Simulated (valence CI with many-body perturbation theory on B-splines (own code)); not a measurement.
## Forbidden lines of Es XCIII

Level of theory: relativistic CI+MBPT: five valence electrons over a frozen Dirac-Fock core [He], a basis of 11 s, 11 p, 10 d, 8 f, 5 g, 2 h functions for each j, with the one-electron correlation potential Σ1 (screened to all orders), the two-electron term Σ2, the three-electron term Σ3, Breit, model QED; selected single and double excitations, second order for the rest, scaled by the run's own slope (own B-spline code, finite nucleus).

No measured spectrum was set against this ion. As an estimate, large intervals hold to a few tenths of a per cent, small ones and those within an open d or f shell to about a per cent. Among the levels kept, up to 7900 cm⁻¹ of a level comes from second order outside the variational space, and about a tenth of that is noise between levels of different J, which matters for small intervals.

Lines 1 to 50 of 100 in falling wavelength, among levels below 28508 eV, chosen from the decays that carry over 1 % of a level's rate. Wavelengths and rates use the calculated energies. Electric multipoles are in the length gauge, E1 and E2 with the static RPA response of the core. S is in atomic units (e²a₀⁴ for E2 and M2, e²a₀⁶ for E3), for M1 in squared Bohr magnetons. Weak lines are less certain than strong ones. Lines between different terms over intervals too small for the method are left out, as are lines whose strength nearly cancels. The highest levels of a list are the least certain.

Levels are named by their leading jj configuration (3d3/2^4 stands for four electrons in 3d with j = 3/2), which in mixed levels can hold well under half, so a name can repeat and another be missing. Letters in brackets count levels of one name in rising energy.

```
λ vac (nm)                               Upper                               Lower  Type   A (s⁻¹)  S (a.u.)
    0.2952          (2s^2 2p1/2^2 6h9/2) J=9/2          (2s^2 2p1/2^2 4f5/2) J=5/2    E2  1.82e+12  3.65e-03
    0.2170          (2s^2 2p1/2 2p3/2^2) J=3/2          (2s^2 2p1/2^2 2p3/2) J=3/2    M1  1.56e+12  2.36e+00
    0.2168      (2s 2p1/2^2 2p3/2 3p3/2) J=7/2          (2s^2 2p1/2^2 3d5/2) J=5/2    M1  2.94e+11  8.89e-01
    0.2163          (2s^2 2p1/2 2p3/2^2) J=5/2          (2s^2 2p1/2^2 2p3/2) J=3/2    M1  2.57e+11  5.79e-01
    0.2163          (2s^2 2p1/2 2p3/2^2) J=5/2          (2s^2 2p1/2^2 2p3/2) J=3/2    E2  3.59e+10  9.09e-06
    0.2161  (2s^2 2p1/2 2p3/2 3p3/2) J=5/2 [a]          (2s^2 2p1/2^2 3p3/2) J=3/2    M1  9.87e+11  2.21e+00
    0.2159  (2s^2 2p1/2 2p3/2 3p3/2) J=1/2 [a]          (2s^2 2p1/2^2 3p3/2) J=3/2    M1  7.49e+11  5.59e-01
    0.2159                (2s^2 2p3/2^3) J=3/2          (2s^2 2p1/2 2p3/2^2) J=1/2    M1  3.92e+11  5.85e-01
    0.2157      (2s^2 2p1/2 2p3/2 3p1/2) J=1/2          (2s^2 2p1/2^2 3p1/2) J=1/2    M1  1.06e+12  7.85e-01
    0.2155  (2s^2 2p1/2 2p3/2 3p1/2) J=3/2 [a]          (2s^2 2p1/2^2 3p1/2) J=1/2    M1  7.40e+11  1.10e+00
    0.2155      (2s^2 2p1/2 2p3/2 3d5/2) J=9/2          (2s^2 2p1/2^2 3d5/2) J=5/2    E2  1.96e+10  8.14e-06
    0.2146          (2s^2 2p3/2^2 3p1/2) J=3/2  (2s^2 2p1/2 2p3/2 3p1/2) J=3/2 [b]    M1  8.34e+11  1.22e+00
    0.2143  (2s^2 2p1/2 2p3/2 3p3/2) J=3/2 [b]          (2s^2 2p1/2^2 3p3/2) J=3/2    M1  6.16e+11  8.98e-01
    0.2129          (2s^2 2p1/2 2p3/2^2) J=1/2          (2s^2 2p1/2^2 2p3/2) J=3/2    M1  8.08e+11  5.78e-01
    0.2129          (2s^2 2p1/2 2p3/2^2) J=1/2          (2s^2 2p1/2^2 2p3/2) J=3/2    E2  2.77e+10  2.17e-06
    0.2126                (2s^2 2p3/2^3) J=3/2          (2s^2 2p1/2 2p3/2^2) J=5/2    M1  4.10e+11  5.84e-01
    0.2126                (2s^2 2p3/2^3) J=3/2          (2s^2 2p1/2 2p3/2^2) J=5/2    E2  5.88e+10  9.11e-06
    0.2122  (2s^2 2p1/2 2p3/2 3p1/2) J=3/2 [b]          (2s^2 2p1/2^2 3p1/2) J=1/2    M1  3.20e+11  4.54e-01
    0.2119                (2s^2 2p3/2^3) J=3/2          (2s^2 2p1/2 2p3/2^2) J=3/2    M1  1.62e+12  2.29e+00
    0.2116          (2s^2 2p3/2^2 3p1/2) J=5/2      (2s^2 2p1/2 2p3/2 3p1/2) J=5/2    M1  7.64e+11  1.61e+00
    0.2113          (2s^2 2p3/2^2 3p1/2) J=5/2  (2s^2 2p1/2 2p3/2 3p1/2) J=3/2 [a]    M1  7.76e+11  1.63e+00
    0.2111          (2s^2 2p3/2^2 3p1/2) J=3/2      (2s^2 2p1/2 2p3/2 3p1/2) J=1/2    M1  6.74e+11  9.41e-01
    0.2111          (2s^2 2p3/2^2 3p1/2) J=1/2  (2s^2 2p1/2 2p3/2 3p1/2) J=3/2 [b]    M1  3.31e+11  2.31e-01
    0.2078          (2s^2 2p3/2^2 3p1/2) J=1/2  (2s^2 2p1/2 2p3/2 3p1/2) J=3/2 [a]    M1  7.89e+11  5.25e-01
    0.2077          (2s^2 2p3/2^2 3p1/2) J=1/2      (2s^2 2p1/2 2p3/2 3p1/2) J=1/2    M1  5.62e+11  3.74e-01
    0.1447          (2s^2 2p1/2^2 5g9/2) J=9/2          (2s^2 2p1/2^2 3d5/2) J=5/2    E2  7.17e+12  4.06e-04
    0.1387          (2s^2 2p1/2^2 5g7/2) J=7/2          (2s^2 2p1/2^2 3d3/2) J=3/2    E2  6.72e+12  2.47e-04
    0.1238          (2s^2 2p1/2^2 6g9/2) J=9/2          (2s^2 2p1/2^2 3d5/2) J=5/2    E2  5.27e+12  1.37e-04
    0.1194          (2s^2 2p1/2^2 6g7/2) J=7/2          (2s^2 2p1/2^2 3d3/2) J=3/2    E2  4.99e+12  8.63e-05
   0.07979      (2s^2 2p1/2 2p3/2 3p1/2) J=1/2          (2s^2 2p1/2 2p3/2^2) J=1/2    M1  4.32e+11  1.63e-02
   0.07977  (2s^2 2p1/2 2p3/2 3p1/2) J=3/2 [a]          (2s^2 2p1/2 2p3/2^2) J=1/2    E2  1.35e+12  1.56e-06
   0.07977  (2s^2 2p1/2 2p3/2 3p1/2) J=3/2 [a]          (2s^2 2p1/2 2p3/2^2) J=1/2    M1  2.37e+11  1.78e-02
   0.07972      (2s^2 2p1/2 2p3/2 3p1/2) J=5/2          (2s^2 2p1/2 2p3/2^2) J=1/2    E2  2.97e+12  5.13e-06
   0.07940          (2s^2 2p1/2^2 3p1/2) J=1/2          (2s^2 2p1/2^2 2p3/2) J=3/2    E2  1.52e+13  8.58e-06
   0.07940          (2s^2 2p1/2^2 3p1/2) J=1/2          (2s^2 2p1/2^2 2p3/2) J=3/2    M1  1.30e+12  4.84e-02
   0.07933      (2s^2 2p1/2 2p3/2 3p1/2) J=1/2          (2s^2 2p1/2 2p3/2^2) J=5/2    E2  3.09e+12  1.73e-06
   0.07931  (2s^2 2p1/2 2p3/2 3p1/2) J=3/2 [a]          (2s^2 2p1/2 2p3/2^2) J=5/2    M1  8.28e+11  6.12e-02
   0.07931  (2s^2 2p1/2 2p3/2 3p1/2) J=3/2 [a]          (2s^2 2p1/2 2p3/2^2) J=5/2    E2  2.58e+11  2.89e-07
   0.07930  (2s^2 2p1/2 2p3/2 3p1/2) J=3/2 [b]          (2s^2 2p1/2 2p3/2^2) J=1/2    E2  1.62e+12  1.81e-06
   0.07926      (2s^2 2p1/2 2p3/2 3p1/2) J=5/2          (2s^2 2p1/2 2p3/2^2) J=5/2    E2  8.59e+12  1.44e-05
   0.07926      (2s^2 2p1/2 2p3/2 3p1/2) J=5/2          (2s^2 2p1/2 2p3/2^2) J=5/2    M1  6.20e+11  6.86e-02
   0.07924      (2s^2 2p1/2 2p3/2 3p1/2) J=1/2          (2s^2 2p1/2 2p3/2^2) J=3/2    E2  4.64e+12  2.59e-06
   0.07924      (2s^2 2p1/2 2p3/2 3p1/2) J=1/2          (2s^2 2p1/2 2p3/2^2) J=3/2    M1  1.11e+12  4.09e-02
   0.07921  (2s^2 2p1/2 2p3/2 3p1/2) J=3/2 [a]          (2s^2 2p1/2 2p3/2^2) J=3/2    E2  8.85e+12  9.86e-06
   0.07917      (2s^2 2p1/2 2p3/2 3p1/2) J=5/2          (2s^2 2p1/2 2p3/2^2) J=3/2    E2  2.15e+12  3.58e-06
   0.07913          (2s^2 2p3/2^2 3p1/2) J=5/2                (2s^2 2p3/2^3) J=3/2    E2  1.06e+13  1.77e-05
   0.07912          (2s^2 2p3/2^2 3p1/2) J=3/2                (2s^2 2p3/2^3) J=3/2    E2  3.06e+12  3.39e-06
   0.07912          (2s^2 2p3/2^2 3p1/2) J=3/2                (2s^2 2p3/2^3) J=3/2    M1  1.31e+12  9.61e-02
   0.07885  (2s^2 2p1/2 2p3/2 3p1/2) J=3/2 [b]          (2s^2 2p1/2 2p3/2^2) J=5/2    E2  8.37e+12  9.11e-06
   0.07875  (2s^2 2p1/2 2p3/2 3p1/2) J=3/2 [b]          (2s^2 2p1/2 2p3/2^2) J=3/2    E2  9.97e+11  1.08e-06
```

A run of the calculation behind this needed 73 s of wall time on one thread of AMD EPYC 9B45 (Zen 5). The host was shared with other jobs.
